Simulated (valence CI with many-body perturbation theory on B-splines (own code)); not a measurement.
## Hyperfine factors and g values of Mc43+

Calculated by valence CI with perturbative core correlation (CI+MBPT): four valence electrons over a frozen Dirac-Fock core [Xe] 4f14, a basis of 9 s, 9 p, 10 d, 8 f, 5 g, 3 h, 1 i functions for each j, with the one-electron correlation potential Σ1, the two-electron term Σ2, the three-electron term Σ3, Breit, model QED; selected CI, second order for the rest (own B-spline code, finite nucleus).

The last digits are not significant, and no measured levels were compared; by estimate large intervals hold to a few tenths of a per cent, small ones and those within an open d or f shell to about a per cent. The list stops below the first excitations out of the core. Only levels of the ground parity were solved; by the run's estimate the other parity begins above the list, which can be wrong where configurations are misplaced. The start configuration was taken from a lighter ion of the sequence.

A/g_I is the dipole constant over the nuclear g factor μ/I (μ in nuclear magnetons, uniformly magnetised nucleus), B/Q the quadrupole constant per barn. Both hold the static response of the core; the bare values leave it out. Large factors of s and p1/2 electrons are usually good to 5 to 10 %; those of open d and f shells near neutrality can be off by tens of per cent, and small factors of p3/2, d and f electrons come from cancelling terms and can be off by a factor of two or in sign, in half-filled shells by more. B is blank for J = 1/2, where it vanishes, and for nearly pure S terms. Energies count from the lowest level. Levels with J = 0 are left out.

Levels are named by their leading jj configuration (3d3/2^4 stands for four electrons in 3d with j = 3/2), which in mixed levels can hold well under half, so a name can repeat and another be missing. Letters in brackets count levels of one name in rising energy.

```csv
Level,E (cm⁻¹),g,A/g_I (MHz),A/g_I bare,B/Q (MHz/b),B/Q bare
(5d3/2^3 5d5/2) J=1,355510,1.497,-11900,-6050,7240,6280
(5d3/2^3 5d5/2) J=4,391450,1.054,23200,26400,-3670,-5230
(5d3/2^3 5d5/2) J=2,399870,1.174,13800,17800,36500,33600
(5d3/2^3 5d5/2) J=3,407730,1.094,20300,23900,28000,25100
(5d3/2^2 5d5/2^2) J=2 [a],733880,1.351,-1940,2420,15600,14400
(5d3/2^2 5d5/2^2) J=4 [a],746610,1.136,16900,20600,-16500,-16300
(5d3/2^2 5d5/2^2) J=3 [a],749620,1.200,11300,15200,5400,4770
(5d3/2^2 5d5/2^2) J=5,762030,1.086,20200,23400,23100,20500
(5d3/2^2 5d5/2^2) J=6,772840,1.067,22000,25300,30000,26700
(5d3/2^2 5d5/2^2) J=1,774300,1.028,26100,29500,6040,5270
(5d3/2^2 5d5/2^2) J=3 [b],781140,1.043,24600,27900,4200,3780
(5d3/2^2 5d5/2^2) J=4 [b],786830,1.036,24200,27100,-2920,-2000
(5d3/2^2 5d5/2^2) J=2 [b],789410,1.067,22000,25100,17200,15700
(5d3/2^2 5d5/2^2) J=2 [c],823330,0.961,31100,33900,-6440,-6300
(5d3/2^2 5d5/2^2) J=4 [c],836520,1.172,13900,17800,45600,41600
(5d3/2^2 5d5/2^2) J=2 [d],871960,1.079,21600,25200,-22700,-20400
(5d3/2 5d5/2^3) J=4,1127000,1.187,12100,15800,-33000,-30700
(5d3/2 5d5/2^3) J=3,1128800,1.242,6760,10400,6170,6370
```

The run behind this took 2.4 min of wall time on one thread of Arm Neoverse V1. The host was shared, so the time is rough.
